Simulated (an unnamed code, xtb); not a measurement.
**Two structures of CH3BClIn**

Structure X is `C[B](Cl)[In]`, a singlet and structure Y is a singlet given by its coordinates. Both are isolated molecules in the gas phase, relaxed with B3LYP-D3(BJ)/def2-SVP.

X (Å):

```xyz
7

C    -1.3117    1.4565    1.3213
B    -2.4859    0.5080    1.7285
Cl   -2.6745   -1.0001    0.7430
In   -4.2397    0.2729    3.4318
H    -0.4484    1.1421    1.9445
H    -1.4991    2.5109    1.5802
H    -0.9933    1.3780    0.2677
```

Y (Å):

| atom | x (Å) | y (Å) | z (Å) |
| --- | --- | --- | --- |
| C | -0.7170 | 1.7926 | 0.2480 |
| B | -0.8886 | 3.2398 | 0.1024 |
| Cl | -0.1777 | 0.7369 | -1.1335 |
| In | 1.7608 | 2.6410 | -0.2100 |
| H | -0.9047 | 1.1529 | 1.1129 |
| H | -0.6072 | 3.8033 | -0.9445 |
| H | -1.2372 | 3.8982 | 1.0556 |

Close contacts (Å): C1–B2 1.46, C1–Cl3 1.82, C1–In4 2.66, B2–In4 2.73, Cl3–In4 2.87, C1–H5 1.09, B2–H6 1.22, B2–H7 1.21.

Question: Which of the two would you expect CCSD(T)/def2-SVP + ΔMP2/def2-TZVPP electronic energies to favour?

Answer: Structure X; the calculation gives E(Y) − E(X) = +47.6 kJ/mol.

Level by level:

| level | geometry | E(Y) − E(X) (kJ/mol) | departure from the last row (kJ/mol) | job, with rough time for the two |
| --- | --- | --- | --- | --- |
| B3LYP-D3(BJ)/def2-SVP | B3LYP-D3(BJ)/def2-SVP | +56.4 | +8.8 | optimisation, 2.2 min |
| HF/def2-SVP | B3LYP-D3(BJ)/def2-SVP | +104.9 | +57.3 | part of the CCSD(T) run |
| MP2/def2-SVP | B3LYP-D3(BJ)/def2-SVP | +65.8 | +18.2 | part of the CCSD(T) run |
| CCSD(T)/def2-SVP | B3LYP-D3(BJ)/def2-SVP | +69.1 | +21.5 | single point |
| CCSD(T)/def2-SVP + ΔMP2/def2-TZVPP | B3LYP-D3(BJ)/def2-SVP | +47.6 |  | single point, 34 s |

The levels shown agree on the order. The largest departure from CCSD(T)/def2-SVP + ΔMP2/def2-TZVPP is that of HF/def2-SVP, 57.3 kJ/mol. Levels run at GFN2-xTB geometries aren't shown. The last row adds to CCSD(T) the change of the MP2 difference between the two basis sets, here −21.5 kJ/mol, a large step that makes the value less sure.

With harmonic frequencies from B3LYP-D3(BJ)/def2-SVP (ideal gas, rigid rotor, one conformer each, 298.15 K, 1 atm): on the last row, ΔE + ΔZPE = +40.1, ΔH = +38.9, ΔG = +44.1 kJ/mol.

The correlated steps freeze 11 core orbitals; the filled d shell of In is correlated, in a basis made for valence electrons. Atoms past krypton carry core potentials in the def2 sets and no spin–orbit term is included. Codes used: unnamed code; the last row on 1 thread of Arm Neoverse V1 on a shared host.

Cost (inputs of 7 atoms): wall time on one thread of Arm Neoverse V1. The machines were shared with other jobs. The unnamed code was a development build.
